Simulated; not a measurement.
Reaction (substitution at a C–C bond): `C/C(F)=C/C(F)F` + `OC(F)(F)F` → `FC(F)OC(F)(F)F` + `C=C(C)F`

Gas-phase electronic energies from the program, PBE0-D4/def2-TZVP geometries. CCSD(T)/CBS adds triple-zeta CCSD(T) − MP2 to the extrapolated MP2 energy (def2 sets, frozen cores). Each species was taken in one conformer, which may not be the lowest.

| species | CCSD(T)/CBS(def2) energy (Eh) |
| --- | --- |
| `C/C(F)=C/C(F)F` | -454.57160 |
| `OC(F)(F)F` | -413.21409 |
| `FC(F)OC(F)(F)F` | -650.83987 |
| `C=C(C)F` | -216.93493 |

Work out ΔE.

ΔE = (-650.83987) + (-216.93493) − (-454.57160) − (-413.21409) = 0.01089 Eh = +28.6 kJ/mol.

Largest T1 diagnostic among the species: 0.012.

Leaving LDA and LC-ωPBE aside and taking each functional with its dispersion term where it has one, the values, not all of them listed here, spread over 5.9 kJ/mol, from B97M-V to PBE-D4. LDA lies −3.7 kJ/mol from PBE without D4. In def2-TZVPP, CCSD(T) changes the Hartree–Fock value by +7.0 kJ/mol (the triples alone add +0.1 kJ/mol) and MP2 changes it by +11.2 kJ/mol. From BLYP to BHLYP (50 % exact exchange), in def2-TZVPP and without D4, ΔE moves by −4.1 kJ/mol.

Wall times of runs on species here (6 to 12 atoms): PBE-D4/def2-TZVPP single point (4 runs), 1.3 to 2.9 s each; CCSD(T)/def2-TZVPP single point (4 runs), 26 s to 11 min each. They ran on 2 to 4 threads of Arm Neoverse V1 or Arm Neoverse V2 (where recorded). Some hosts were shared, so the times are rough. The program was a development build.
